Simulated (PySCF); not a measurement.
BF2, charge +1, singlet, geometry from GFN2-xTB (a state made from the parent by changing its charge); CCSD/pcseg-1 (PySCF).

A correct input:

Here is a job for PySCF.
```python
from pyscf import gto, scf, cc

mol = gto.Mole()
mol.atom = '''
    F    -0.00000000   -0.00000000   -1.21895791
    B     0.00000000    0.00000000    0.00000000
    F     0.00000000    0.00000000    1.21895791
'''
mol.basis = 'pcseg-1'
mol.charge = 1
mol.verbose = 3
mol.build()

mf = scf.RHF(mol)
mf.kernel()

mycc = cc.CCSD(mf)
mycc.kernel()
print('E(CCSD) = %.10f' % mycc.e_tot)
mf.analyze()
```

It converges to -223.67226 Eh.

Edit:
```diff
 mol.charge = 1
+mol.spin = 1
 mol.build()
```

Q: What does the program do after this edit?

A: spin was given the multiplicity 2S+1, but PySCF reads 2S. The run stops with an error: `RuntimeError: Electron number 22 and spin 1 are not consistent`.

Edit:
```diff
 mol.basis = 'pcseg-1'
-mol.charge = 1
 mol.build()
```

Q: What happens when this is run?

A: The charge was left out. The run stops with an error: `RuntimeError: Electron number 23 and spin 0 are not consistent`.

Edit:
```diff
 mf = scf.RHF(mol)
+mf.max_cycle = 2
 mf.kernel()
```

Q: Predict the outcome of the edited job.

A: The correlated step ran on an unconverged SCF. The run doesn't converge: `SCF not converged.`.

Edit:
```diff
 mycc = cc.CCSD(mf)
+mycc.max_cycle = 3
 mycc.kernel()
```

Q: Predict the outcome of the edited job.

A: mycc.max_cycle is too small. The run doesn't converge: `CCSD not converged`.
